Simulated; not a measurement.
Values are calculated unless marked as measured or tabulated.
Zn4+, 26 electrons, occupied as [Ne] 3s2 3p5 3d8 4f1 (not the ground configuration). Code: a radial shooting solver on a logarithmic mesh with Libxc functionals. Model: scalar-relativistic Kohn-Sham, BLYP, spin-polarised, spherical densities, finite nucleus; open shells are filled with parallel spins first; Fermi nuclear charge, rms radius 3.9283 fm.

Radial electron density D(r) = 4 pi r^2 rho(r):

| r (bohr) | D(r) (e/bohr) | spin D(r) |
|---|---|---|
| 0.002935 | 1.910 | -0.0000461 |
| 0.003362 | 2.427 | -0.0000551 |
| 0.003852 | 3.073 | -0.0000638 |
| 0.004449 | 3.927 | -0.0000707 |
| 0.005097 | 4.925 | -0.0000714 |
| 0.005886 | 6.221 | -0.0000590 |
| 0.006744 | 7.705 | -0.0000233 |
| 0.007788 | 9.586 | 0.0000608 |
| 0.008923 | 11.68 | 0.000217 |
| 0.01022 | 14.09 | 0.000498 |
| 0.01181 | 16.97 | 0.00102 |
| 0.01353 | 19.97 | 0.00187 |
| 0.01562 | 23.35 | 0.00337 |
| 0.0179 | 26.60 | 0.00566 |
| 0.0205 | 29.73 | 0.00929 |
| 0.02368 | 32.68 | 0.0153 |
| 0.02713 | 34.86 | 0.0240 |
| 0.03133 | 36.29 | 0.0379 |
| 0.0359 | 36.62 | 0.0571 |
| 0.04113 | 35.94 | 0.0841 |
| 0.0475 | 34.30 | 0.123 |
| 0.05441 | 32.27 | 0.173 |
| 0.06284 | 30.24 | 0.238 |
| 0.072 | 29.15 | 0.311 |
| 0.08315 | 29.48 | 0.396 |
| 0.09526 | 31.42 | 0.476 |
| 0.1091 | 34.64 | 0.544 |
| 0.126 | 38.47 | 0.593 |
| 0.1444 | 41.21 | 0.613 |
| 0.1668 | 41.79 | 0.620 |
| 0.1911 | 39.48 | 0.649 |
| 0.2189 | 34.70 | 0.758 |
| 0.2528 | 28.35 | 1.04 |
| 0.2896 | 23.02 | 1.52 |
| 0.3345 | 19.78 | 2.25 |
| 0.3832 | 19.49 | 3.07 |
| 0.4426 | 21.18 | 3.90 |
| 0.5071 | 22.93 | 4.41 |
| 0.5809 | 23.24 | 4.51 |
| 0.6709 | 21.23 | 4.13 |
| 0.7686 | 17.47 | 3.41 |
| 0.8877 | 12.63 | 2.49 |
| 1.017 | 8.329 | 1.66 |
| 1.165 | 4.947 | 1.01 |
| 1.346 | 2.564 | 0.554 |
| 1.542 | 1.280 | 0.327 |
| 1.78 | 0.6239 | 0.242 |
| 2.04 | 0.3899 | 0.249 |
| 2.337 | 0.3392 | 0.295 |
| 2.699 | 0.3543 | 0.344 |
| 3.092 | 0.3582 | 0.356 |
| 3.571 | 0.3162 | 0.316 |
| 4.091 | 0.2372 | 0.237 |
| 4.725 | 0.1418 | 0.142 |
| 5.413 | 0.06973 | 0.0697 |
| 6.202 | 0.02679 | 0.0268 |
| 7.163 | 0.007171 | 0.00717 |
| 8.206 | 0.001486 | 0.00149 |
| 9.477 | 0.0001882 | 0.000188 |

D(r) has 4 maxima, at r = 0.0350, 0.160, 0.554, 2.95 bohr, and minima at 0.0755, 0.362, 2.36 bohr, inside which lie 2.10, 10.96, 25.19 electrons.

Cost: the calculation behind this took 0.23 s of wall time on one thread (processor not recorded).
